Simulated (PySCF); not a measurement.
# Electron correlation in At- (astatine, charge -1)

[Rn], closed-shell 1S. Calculation: PySCF 2.14, in aug-cc-pwCVTZ-DK3; scalar relativity by spin-free X2C-1e. Frozen: [Xe] 4f14 5d10; 8 electrons correlated.

| level | correlation energy (mhartree) |
| --- | --- |
| CCSD | -151.03 |
| (T) | -6.59 |
| CCSD(T) | -157.62 |

Diagnostics: T1 = 0.0068, D1 = 0.0135, largest double amplitude 0.028.

Question: Is a single reference adequate?

Answer: Yes, within this model without spin-orbit coupling: T1 lies below 0.03 and no double amplitude reaches 0.07.
